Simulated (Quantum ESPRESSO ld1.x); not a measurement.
Problem. Th XV, configuration [Xe] 4f14 5d6 6s2 (not the ground configuration). All-electron calculation, Dirac Kohn-Sham, BLYP, spin-unpolarised, spherical densities, point nucleus; open shells fill j = l - 1/2 first. Program: ld1.x of Quantum ESPRESSO 7.5. Some entries of the table are withheld. Estimate them.

| orbital | occ. | eigenvalue (Ry) | <1/r> (bohr^-1) | <r^2> (bohr^2) |
|---|---|---|---|---|
| 1s1/2 | 2 | -8090.54 | 118.3 | (1) |
| 2s1/2 | 2 | (2) | 29.76 | 0.004112 |
| 2p1/2 | 2 | -1458.83 | 29.65 | 0.002848 |
| 2p3/2 | 4 | -1206.28 | 22.22 | 0.004016 |
| 3s1/2 | 2 | -392.762 | 10.85 | 0.02659 |
| 3p1/2 | 2 | (3) | 10.74 | 0.02395 |
| 3p3/2 | 4 | (4) | 8.778 | 0.03011 |
| 3d3/2 | 4 | -270.707 | 8.682 | 0.02266 |
| 3d5/2 | 6 | -258.833 | 8.278 | 0.02430 |
| 4s1/2 | 2 | -112.012 | 4.646 | 0.1238 |
| 4p1/2 | 2 | -100.937 | 4.533 | 0.1239 |
| 4p3/2 | 4 | -85.9732 | 3.858 | 0.1519 |
| 4d3/2 | 4 | -68.2759 | 3.678 | 0.1521 |
| 4d5/2 | 6 | -65.5027 | 3.536 | 0.1610 |
| 4f5/2 | 6 | -42.2808 | 3.265 | (5) |
| 4f7/2 | 8 | -41.5692 | 3.212 | (6) |
| 5s1/2 | 2 | -37.7886 | (7) | (8) |
| 5p1/2 | 2 | -33.4780 | 1.981 | 0.5652 |
| 5p3/2 | 4 | -29.7967 | 1.746 | 0.6792 |
| 5d3/2 | 4 | -23.3065 | 1.563 | 0.8163 |
| 5d5/2 | 2 | -22.7077 | 1.517 | 0.8563 |
| 6s1/2 | 2 | -17.4976 | 1.059 | 1.863 |

Solution. 
(1) 1s1/2 <r^2> (bohr^2): 0.0002780
(2) 2s1/2 eigenvalue (Ry): -1513.55
(3) 3p1/2 eigenvalue (Ry): -367.987
(4) 3p3/2 eigenvalue (Ry): -310.112
(5) 4f5/2 <r^2> (bohr^2): 0.1563
(6) 4f7/2 <r^2> (bohr^2): 0.1607
(7) 5s1/2 <1/r> (bohr^-1): 2.084
(8) 5s1/2 <r^2> (bohr^2): 0.5232

The run behind this needed 0.75 s (wall time) on one thread (processor not recorded).
